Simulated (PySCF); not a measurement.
## Broadened absorption spectrum of Ag(PMe2H)H

Species: Ag(PMe2H)H, C2H8AgP (singlet state).
Structure used (PBE0-D3(BJ)/def2-SVP), in Å, numbered top down from 1:
```
atom  x, y, z in Å
Ag1   -0.7770    0.1579   -2.4681
P2    -0.5124    0.1065   -0.0630
C3     0.0460   -1.4860    0.6537
C4     0.6496    1.3399    0.6372
H5    -1.6713    0.3586    0.7188
H6    -0.6835   -2.2694    0.4037
H7     0.1634   -1.4298    1.7456
H8     1.0079   -1.7613    0.1973
H9     1.6385    1.1941    0.1789
H10    0.3027    2.3502    0.3774
H11    0.7376    1.2530    1.7299
H12   -0.9014    0.1863   -4.1113
```

The calculation used TDDFT B3LYP/def2-SVPD, vertical, gas phase, core orbitals frozen in the response, def2 core potentials past Kr (PySCF 2.14.0, density-fitted response routines). Spin–orbit coupling is left out.

Computed states:

```
state  E (eV)       f
   S1    4.37   0.059
   S2    4.42   0.067
   S3    5.22   0.092
   S4    5.84  0.0034
   S5    5.98   0.045
   S6    5.99  0.0090
   S7    6.04   0.089
   S8    6.21   0.125
   S9    6.55  0.0008
  S10    6.55  0.0004
```

Each state is given a Gaussian of 0.4 eV full width at half maximum, with ε(max) = 2.175×10⁸ f / Δν̃ (Δν̃ the width in cm⁻¹). The cross-section is σ = 3.8235×10⁻²¹ ε cm², given in Mb (10⁻¹⁸ cm²). The width is an assumption, not a result. The curve ends short of the highest state used, and states not computed would add to its high-energy end.

Question: What does the envelope look like, and where are its maxima?

Answer: 
(E (eV), σ (Mb)): (3.77, 0.04), (3.86, 0.25), (3.96, 1.30), (4.05, 4.28), (4.15, 11.65), (4.24, 21.44), (4.34, 30.59), (4.43, 31.49), (4.53, 23.57), (4.62, 13.61), (4.72, 5.61), (4.81, 2.93), (4.91, 4.65), (5.00, 9.99), (5.09, 17.35), (5.19, 23.19), (5.28, 22.40), (5.38, 15.56), (5.47, 8.59), (5.57, 4.47), (5.66, 5.76), (5.76, 13.85), (5.85, 27.15), (5.95, 44.77)

Maxima: 282 nm (4.40 eV), ε about 8400, made up of S1 (47%) and S2 (53%); 237 nm (5.22 eV), ε about 6200, made up of S3 (100%) (ε in L mol⁻¹ cm⁻¹; maxima over ε = 5, shares over 10%). At its high-energy end, 5.95 eV, the curve is still rising (ε about 12000, from S5, S7 and S8).

Question: What would ε be at 4.40 eV, the highest of these maxima, with half the width (0.2 eV)?

Answer: About 16300 L mol⁻¹ cm⁻¹ against 8410, a factor of about 1.9; a lone state at its own centre would give exactly 2.

Question: Coming from long wavelengths, where does ε first pass 100 L mol⁻¹ cm⁻¹?

Answer: At about 319 nm (3.88 eV), 0.49 eV below S1.

Question: On this curve, what absorbance would a 10⁻³ mol/L sample give at 266 nm over a 1 cm path?

Answer: 266 nm is 4.661 eV, where ε is about 2500 L mol⁻¹ cm⁻¹, so A = ε c l ≈ 2.5 (Beer–Lambert, with the gas-phase spectrum and the assumed width).

All these states lie below the vertical ionisation energy of 8.12 eV (ΔSCF).

Run time: the TDDFT B3LYP/def2-SVPD run behind this (12 atoms in its input) needed 50 s of wall time on one thread (processor not recorded).
